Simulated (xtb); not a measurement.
CuI (SMILES [Cu][I]), singlet, geometry from GFN2-xTB (such geometries of metal compounds can be far from the true shape).

xtb was given this input:
```
$ xtb mol.xyz --gfn 2 --alpb hexane --json

# file mol.xyz
2

Cu    -0.00000000    -0.00000000    -1.55408011
I      0.00000000     0.00000000     0.85034572
```

**Question.** What does this run give for the dipole moment, partial charges in atom order, HOMO-LUMO gap, total energy?

**Answer.** 
| Quantity | Result |
|---|---|
| dipole moment | 9.53 D |
| partial charges in atom order | Cu1 0.39, I2 -0.39 |
| HOMO-LUMO gap | 5.49 eV |
| total energy | -7.7451 Eh |
